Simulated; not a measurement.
A set of 12 reactions (redistribution), with CCSD(T)/CBS values in kJ/mol:

```tsv
reaction	ΔE
`CSB(F)F` + `[CH3][Mo]([NH2])(=[O])=[O]` → `CSB(N)F` + `[CH3][Mo](=[O])(=[O])[F]`	-10.7
`COB(S)Cl` + `C[O][Al]([OH])[F]` → `COB(O)Cl` + `C[O][Al]([F])[SH]`	-39.0
`OC[SiH2]O` + `S[SiH2]CCl` → `O[SiH2]S` + `OC[SiH2]CCl`	-8.6
`[CH3][Al]([NH2])[SiH2]F` + `CO[SiH](O)F` → `[CH3][Al]([OH])[SiH2]F` + `CO[SiH](N)F`	2.6
`[F][Zr]([F])([Cl])[Cl]` + `C#[C][SnH]([Cl])[Cl]` → `C#[C][Zr]([F])([Cl])[Cl]` + `[F][SnH]([Cl])[Cl]`	110.2
`CS[Si](F)(F)Cl` + `[F][Al]([SiH3])[Cl]` → `CS[Si](F)(F)F` + `[SiH3][Al]([Cl])[Cl]`	-29.9
`CS[Si]O[SiH3]` + `CO[SiH](O)S` → `CS[Si]S` + `CO[SiH](O)O[SiH3]`	-37.0
`N[SiH2][InH2]` + `[CH3][Sb]([NH2])[SiH3]` → `[NH2][Sb]([SiH3])[InH2]` + `C[SiH2]N`	-96.9
`CO[SiH2]BO` + `BCS` → `BBO` + `CO[SiH2]CS`	2.5
`F/C=[CH]\[GeH2][F]` + `O[SiH2][AlH2]` → `F/C=[CH]/[GeH3]` + `O[SiH2][AlH][F]`	-134.1
`[CH3][Al]([Cl])[GaH2]` + `C[NH][AlH][NH2]` → `C[NH][Al]([CH3])[Cl]` + `[NH2][AlH][GaH2]`	-6.7
`O[SiH](O)N[SiH](F)F` + `BO[SiH](O)F` → `O[SiH](O)O[SiH](O)F` + `BN[SiH](F)F`	-62.4
```

Isolated molecules relaxed with PBE0-D4/def2-TZVP; ΔE leaves out vibrations. CBS: MP2 limit from def2 TZ/QZ plus the TZ coupled-cluster correction, frozen cores. Small cases extrapolate CCSD(T) itself. Double bonds are as drawn, so ΔE can hold a change between cis and trans. DFT in def2-TZVPP. B3LYP here is the variant with VWN-RPA as its local correlation; programs differ in this. def2 core potentials past Kr. For Ga, Ge, In, Mo, Sb, Sn, Zr outer-core shells are correlated without core-valence functions, which leaves a few kJ/mol of doubt a bond. Scalar relativity is left out up to krypton. One conformer a species, not always the lowest.

(1) Give the mean, mean absolute and largest difference (level minus CCSD(T)/CBS, kJ/mol) for: PBE-D4, B3LYP-D4, ωB97M-V, B2PLYP, PBE, r2SCAN, B3LYP, CCSD/def2-TZVPP, CCSD(T)/def2-TZVPP, HF/def2-QZVPP, MP2/def2-QZVPP, SCS-MP2/def2-QZVPP, MP2/CBS(def2), CCSD/CBS(def2). (Best estimate.)

The largest T1 diagnostic in the set is 0.025, for `[CH3][Mo](=[O])(=[O])[F]` (customary mark 0.02).

CCSD(T)/CBS is a level of theory with its own doubt, and the functionals carry their triple-zeta basis error, so these figures describe this set and don't rank the functionals.

Answers

(1) The calculation gave: 
```json
{"level": "PBE-D4", "mean": "1.4", "mean absolute": "4.4", "largest": "10.9"}
{"level": "B3LYP-D4", "mean": "1.0", "mean absolute": "2.9", "largest": "11.4"}
{"level": "ωB97M-V", "mean": "0.9", "mean absolute": "3.1", "largest": "6.8"}
{"level": "B2PLYP", "mean": "0.8", "mean absolute": "2.1", "largest": "9.1"}
{"level": "PBE", "mean": "1.3", "mean absolute": "4.6", "largest": "12.9"}
{"level": "r2SCAN", "mean": "-0.7", "mean absolute": "2.5", "largest": "-9.0"}
{"level": "B3LYP", "mean": "0.8", "mean absolute": "3.5", "largest": "14.7"}
{"level": "CCSD/def2-TZVPP", "mean": "1.8", "mean absolute": "3.1", "largest": "12.7"}
{"level": "CCSD(T)/def2-TZVPP", "mean": "1.8", "mean absolute": "2.5", "largest": "10.3"}
{"level": "HF/def2-QZVPP", "mean": "0.0", "mean absolute": "7.0", "largest": "18.3"}
{"level": "MP2/def2-QZVPP", "mean": "0.0", "mean absolute": "2.0", "largest": "5.9"}
{"level": "SCS-MP2/def2-QZVPP", "mean": "0.8", "mean absolute": "1.7", "largest": "4.2"}
{"level": "MP2/CBS(def2)", "mean": "-0.6", "mean absolute": "2.8", "largest": "-10.3"}
{"level": "CCSD/CBS(def2)", "mean": "-0.1", "mean absolute": "1.1", "largest": "-2.5"}
```

Wall times of runs on species here (5 to 14 atoms): PBE-D4/def2-TZVPP single point (48 runs), 1.2 to 11 s each on 2 to 4 threads, plus one NVIDIA H100 GPU for 4 of the runs; B3LYP-D4/def2-TZVPP single point (48 runs), 1.8 to 13 s each on 2 to 4 threads, plus one NVIDIA H100 GPU for 4 of the runs; wB97M-V/def2-TZVPP single point (48 runs), 4.8 to 28 s each on 2 to 4 threads, plus one NVIDIA H100 GPU for 4 of the runs; MP2/def2-QZVPP single point (42 runs), 6.5 to 32 s each on 2 to 4 threads, plus one NVIDIA H100 GPU for 4 of the runs; PBE0-D4/def2-TZVP relaxation (48 runs), 8 s to 3.6 min each on 2 to 4 threads, plus one NVIDIA H100 GPU for 9 of the runs; PBE0-D4/def2-TZVP vibrational analysis (34 runs), 24 s to 4 min each on 2 to 4 threads, plus one NVIDIA H100 GPU for 3 of the runs. They ran on various AMD EPYC, Arm Neoverse and Intel Xeon processors (where recorded). Some hosts and some GPUs were shared, so the times are rough. The program was a development build.
